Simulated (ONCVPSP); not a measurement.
Building the ONCV potential for Cf (PBE, scalar-relativistic).

ONCVPSP 4.0.1 input, shortened (lines: element, Z, core and valence counts, functional; n l f; lmax; l rc ep ncon nbas qcut; lloc lpopt rc5 dvloc0; l nproj debl; icmod fcfact rcfact), PBE, scalar-relativistic:

```
  Cf 98.00   14    4        4      upf
    1    0    2.00
    2    0    2.00
    2    1    6.00
    3    0    2.00
    3    1    6.00
    3    2   10.00
    4    0    2.00
    4    1    6.00
    4    2   10.00
    4    3   14.00
    5    0    2.00
    5    1    6.00
    5    2   10.00
    6    0    2.00
    5    3    9.00
    6    1    6.00
    6    2    1.00
    7    0    2.00
    3
    0    2.95    0.00    5    8    2.70
    1    2.15    0.00    4    9    6.90
    2    2.45    0.00    4    7    4.50
    3    1.35    0.00    5   10   12.10
    4    5    0.90    0.00
    0    2    0.40
    1    3    0.80
    2    2    3.70
    3    1    1.80
    0    0.00    0.00
```

In the p channel the program set the typed energies aside and used -0.996, 0.250, 1.050 Ha.

All-electron outer shells of the reference configuration (PBE, scalar-relativistic, ld1.x):

```json
{"shell": "6s", "level (eV)": "-60.13", "outermost node (bohr)": "0.69", "outermost maximum (bohr)": "1.18"}
{"shell": "6p", "level (eV)": "-27.11", "outermost node (bohr)": "0.79", "outermost maximum (bohr)": "1.42"}
{"shell": "5f", "level (eV)": "-8.32", "outermost node (bohr)": "0.38", "outermost maximum (bohr)": "0.86"}
{"shell": "7s", "level (eV)": "-4.69", "outermost node (bohr)": "1.54", "outermost maximum (bohr)": "3.13"}
{"shell": "6d", "level (eV)": "-1.81", "outermost node (bohr)": "0.94", "outermost maximum (bohr)": "2.20"}
```

Task: Estimate the cutoffs (Ha) at which the residual kinetic energy of the hardest occupied pseudo-wave falls to 1 and 0.1 mHa per electron.

Result: 62 Ha and 69 Ha.

Task: What does a ghost test show?

Result: Ghosts flagged at negative energy: s at -335.7 eV, s at -54.7 eV, p at -162.1 eV; GHOST(+) flagged for d at 11.2 eV, s at 115.2 eV. A true bound ghost makes a file unfit for plane-wave use.

Task: Which valence shell sets the plane-wave cutoff?

Result: 5f: 62 Ha for 1 mHa per electron, against 15 Ha for 6p.

Task: Tests: 5f10 6p6 6d0 7s2; 5f10 6p6 6d0 7s1; 5f10 6p6 6d0 7s0; 5f10 6p6 6d1 7s0. Which has the largest error in its energy relative to the reference configuration, and how large is it?

Result: 5f10 6p6 6d0 7s0, with -318 meV (all-electron minus pseudo) on +13.96 eV.

The ONCVPSP run behind this needed 4.6 s of wall time on one thread (processor not recorded).
